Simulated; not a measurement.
Reactions of F$_{2}$H$_{4}$O$_{2}$Si$_{2}$, SMILES `O[SiH](F)O[SiH2]F`.

Isolated molecules relaxed with PBE0-D4/def2-TZVP; ΔE leaves out vibrations. CCSD(T)/CBS adds triple-zeta CCSD(T) − MP2 to the extrapolated MP2 energy (def2 sets, frozen cores). This one scheme is used for every species. Functionals use def2-TZVPP. def2 core potentials past Kr. For Br, Ge, I outer-core shells are correlated without core-valence functions, which leaves a few kJ/mol of doubt a bond. Scalar relativity is left out up to krypton. One conformer a species, not always the lowest.

```json
{"reaction": "`O[SiH](F)O[SiH2]F` + `[SiH3][N]([SiH3])[GeH3]` → `F[SiH2]N([SiH3])[SiH3]` + `O[SiH](F)[O][GeH3]`", "ωB97M-V (kJ/mol)": "19", "ωB97X-V (kJ/mol)": "18", "r2SCAN-D4 (kJ/mol)": "19", "CCSD(T)/CBS(def2) (kJ/mol)": "23"}
{"reaction": "`O[SiH](F)O[SiH2]F` + `S[S][GeH3]` → `F[SiH2]SS` + `O[SiH](F)[O][GeH3]`", "ωB97M-V (kJ/mol)": "69", "ωB97X-V (kJ/mol)": "68", "r2SCAN-D4 (kJ/mol)": "70", "CCSD(T)/CBS(def2) (kJ/mol)": "72"}
{"reaction": "`O[SiH](F)O[SiH2]F` + H₂ → `O[SiH2]F` + `O[SiH2]F`", "ωB97M-V (kJ/mol)": "118", "ωB97X-V (kJ/mol)": "115", "r2SCAN-D4 (kJ/mol)": "122", "CCSD(T)/CBS(def2) (kJ/mol)": "120"}
{"reaction": "`O[SiH](F)O[SiH2]F` + `BNC` → `BN(C)[SiH2]F` + `O[SiH](O)F`", "ωB97M-V (kJ/mol)": "73", "ωB97X-V (kJ/mol)": "74", "r2SCAN-D4 (kJ/mol)": "75", "CCSD(T)/CBS(def2) (kJ/mol)": "73"}
{"reaction": "`O[SiH](F)O[SiH2]F` → `O[Si@H](F)[Si@@H](O)F`", "ωB97M-V (kJ/mol)": "166", "ωB97X-V (kJ/mol)": "159", "r2SCAN-D4 (kJ/mol)": "159", "CCSD(T)/CBS(def2) (kJ/mol)": "167"}
{"reaction": "`O[SiH](F)O[SiH2]F` + `OCF` → `FCO[SiH2]F` + `O[SiH](O)F`", "ωB97M-V (kJ/mol)": "23", "ωB97X-V (kJ/mol)": "23", "r2SCAN-D4 (kJ/mol)": "23", "CCSD(T)/CBS(def2) (kJ/mol)": "25"}
{"reaction": "`O[SiH](F)O[SiH2]F` + `N[SiH3]` → `O[SiH](F)N[SiH3]` + `O[SiH2]F`", "ωB97M-V (kJ/mol)": "50", "ωB97X-V (kJ/mol)": "51", "r2SCAN-D4 (kJ/mol)": "51", "CCSD(T)/CBS(def2) (kJ/mol)": "52"}
{"reaction": "`O[SiH](F)O[SiH2]F` + `[AlH2][SH]` → `F[SiH2][S][AlH2]` + `O[SiH](O)F`", "ωB97M-V (kJ/mol)": "55", "ωB97X-V (kJ/mol)": "56", "r2SCAN-D4 (kJ/mol)": "52", "CCSD(T)/CBS(def2) (kJ/mol)": "56"}
{"reaction": "`O[SiH](F)O[SiH2]F` + `BrCI` → `O[SiH2]O[SiH2]F` + `FC(Br)I`", "ωB97M-V (kJ/mol)": "253", "ωB97X-V (kJ/mol)": "249", "r2SCAN-D4 (kJ/mol)": "249", "CCSD(T)/CBS(def2) (kJ/mol)": "263"}
{"reaction": "`O[SiH](F)O[SiH2]F` + `N[SiH2]S` → `N[SiH2]S[SiH2]F` + `O[SiH](O)F`", "ωB97M-V (kJ/mol)": "50", "ωB97X-V (kJ/mol)": "51", "r2SCAN-D4 (kJ/mol)": "46", "CCSD(T)/CBS(def2) (kJ/mol)": "52"}
```

Largest T1 diagnostic: 0.013, for `O[Si@H](F)[Si@@H](O)F`.

Wall times of runs on species here (2 to 13 atoms): PBE0-D4/def2-TZVPP single point (23 runs), 0.05 to 11 s each on 2 to 4 threads; r2SCAN-D4/def2-TZVPP single point (23 runs), 0.2 to 14 s each on 2 to 4 threads; wB97X-V/def2-TZVPP single point (23 runs), 0.15 to 21 s each on 2 to 4 threads; wB97M-V/def2-TZVPP single point (23 runs), 0.15 to 36 s each on 2 to 4 threads; PBE0-D4/def2-TZVP vibrational analysis (19 runs), 0.15 s to 4 min each on 2 to 4 threads; CCSD(T)/def2-TZVPP single point (23 runs), 0.1 s to 13 min each on 2 to 4 threads, plus one NVIDIA H100 GPU for one of the runs. They ran on various AMD EPYC, Arm Neoverse and Intel Xeon processors (where recorded). Some hosts and some GPUs were shared, and the program was a development build.
